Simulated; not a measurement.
A made-up structure of C$_{2}$H$_{6}$BO (charge +1), closed shell:

```csv
atom,x (Å),y (Å),z (Å)
C1,-1.2605,0.5560,-0.4800
C2,0.9785,-0.7005,0.0843
B3,0.1234,0.4955,-0.5267
O4,0.8416,-0.8994,1.3891
H5,-1.8332,-0.2520,-0.0304
H6,-0.6551,1.0805,0.4761
H7,-1.8083,1.3489,-0.9835
H8,0.6516,1.3744,-1.0473
H9,1.5691,-1.2610,-0.5944
H10,1.3455,-1.6281,1.7717
```

It is relaxed with PBE-D4/def2-SVP and then PBE0-D4/def2-TZVP. Atoms count as bonded within 1.22 times the sum of their covalent radii (H–H: 0.88 Å). The end point is not checked to be a true minimum.

Problem. Does its bonding change? (A judgement: the text doesn't fix the answer.)

Solution. The calculation gives: Yes. Formed: none; broken: B3–H6.

Where it ends: The first stage lowers the energy by 0.99 eV in 16 steps. It ends as C₂H₆BO ([CH3][BH][CH][OH]), total charge +1:
```
10
angstrom
C -1.3216 0.6795 -0.3566
C 0.9433 -0.7364 0.1400
B 0.2031 0.5206 -0.4049
O 1.2668 -0.8452 1.3553
H -1.9133 -0.2171 -0.1809
H -1.4589 1.3427 0.5202
H -1.7035 1.2495 -1.2055
H 0.9584 1.3335 -0.8584
H 1.2249 -1.5536 -0.5385
H 1.7532 -1.6591 1.5882
```

Labels in which every atom is bracketed show which atoms are joined, not bond orders.

For scale, one of the runs: PBE0-D4/def2-TZVP relaxation, 160 basis functions, launched by `dft run in.yaml --threads 2 --pin off --events-out ev --progress --plain --max-ram 4352MiB`. The run took about 32 s on 2 CPU threads of an Arm Neoverse V1 (shared host).
